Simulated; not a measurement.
Input: A basis named .json is the Basis Set Exchange file of that set.

Input:
```yaml
crystal:
  periodic: [false, false, false]
  atoms:
    - {symbol: Br, position_ang: [0.00000000, 0.00000000, 0.00000000]}
basis:
  gaussian:
    orbitals: def2-TZVPPD.json
total_charge: 1
magnetization: {spin_polarized: true, initial_magnetization: 2}
correlation: {method: ccsd_t, electrons: outside_noble_gas}
scf: {lower_state_search: full}
```

Which total energy does the run end on?

-2572.13054 Eh (CCSD(T)/def2-TZVPPD). The basis has 57 functions.
